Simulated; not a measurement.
A geometry optimisation was started from the structure below. ClH5O2Si2 (intended: SMILES O[Si](O)([SiH3])Cl), H7 moved onto Si4.

```xyz
10

O     -1.4862    -0.4084     1.4989
Si    -0.9511    -0.0724    -0.0969
O     -1.6938     1.3698    -0.6588
Si     1.2693     0.1770    -0.1024
Cl    -1.4719    -1.6643    -1.3535
H     -1.2390     0.3958     2.0213
H      0.3136    -0.4914    -0.9973
H      1.7228     0.4658    -1.4708
H      1.8999    -1.0625     0.3749
H      1.6364     1.2906     0.7846
```
Charge 0, spin multiplicity 1.

Method: PBE0/def2-TZVP, restricted.

After 65 energy evaluations the energy has fallen by 146.5 kcal/mol and it rearranges, SMILES O[Si@@H](Cl)O[SiH3]. Against the start: No longer counted as bonds: Si2–Si4 (2.23 → 3.15 Å), Si4–H7 (1.47 → 3.90 Å). Newly counted as bonds: O3–Si4 (3.24 → 1.64 Å). The end point (C1): very flat minimum (lowest mode 19 cm⁻¹; its symmetry is not resolved).

Final geometry:
```xyz
10

O     -2.0762    -0.2936     1.4258
Si    -0.9696    -0.8316     0.3678
O      0.3297     0.1272     0.3273
Si     1.6151     0.7449    -0.4853
Cl    -1.7650    -0.8943    -1.5270
H     -2.5199     0.5392     1.2577
H     -0.6139    -2.1931     0.7857
H      1.1842     1.2535    -1.8110
H      2.6461    -0.3076    -0.6663
H      2.1694     1.8554     0.3252
```

The intended structure (SMILES O[Si](O)([SiH3])Cl) lies 22.8 kcal/mol higher at this level. Bonds are judged by distance (1.2 times the sum of covalent radii, 1.32 for bridging hydrogen, 1.5 where pieces are held stiffly; atoms across a flat four-ring of two O, N, S or halogen bridges, and doubly bridged s-block atoms, are not joined).
